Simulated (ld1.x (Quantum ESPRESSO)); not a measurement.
**Building the TM semilocal potential for Al (Z = 13) (Wu–Cohen, non-relativistic).**

aluminium (Al), norm-conserving Troullier–Martins (semilocal form), made with ld1.x (Quantum ESPRESSO) 7.5 (Wu–Cohen, non-relativistic). Core [Ne], reference 3s2 3p0.75 (charge +0.25). Waves: 3s (bound): rc 2.15 bohr; 3p (bound): rc 2.15 bohr; 3d channel at 0.03 Ry: rc 2.15 bohr. Local part: the d channel. Core correction: none.

All-electron outer shells of the reference configuration (Wu–Cohen, non-relativistic, ld1.x):

```
shell  level (eV)  outermost node (bohr)  outermost maximum (bohr)
   3s       -9.32                   0.80                      2.09
   3p       -4.13                   0.82                      2.58
```

Estimate the cutoffs (Ry, on a coarse ladder) from which the occupation-weighted sum of valence levels, in a spherical-Bessel basis at the reference potential, stays within 10 and 1 mRy of its value at 400 Ry.

10 Ry and 25 Ry.

Which valence shell sets the plane-wave cutoff?

3s: its level needs 21 Ry to come within 1 mRy, against 6 Ry for 3p.

Tests: 3s2 3p1; 3s2 3p0; 3s1 3p0; 3s2 3p1.3; 3s2 3p0.5; 3s0 3p3; 3s1 3p1. Which has the largest error in its energy relative to the reference configuration, and how large is it?

3s0 3p3, with +10 meV (all-electron minus pseudo) on +9.50 eV.

Cost: the run behind this needed 0.66 s of wall time on one thread (processor not recorded).
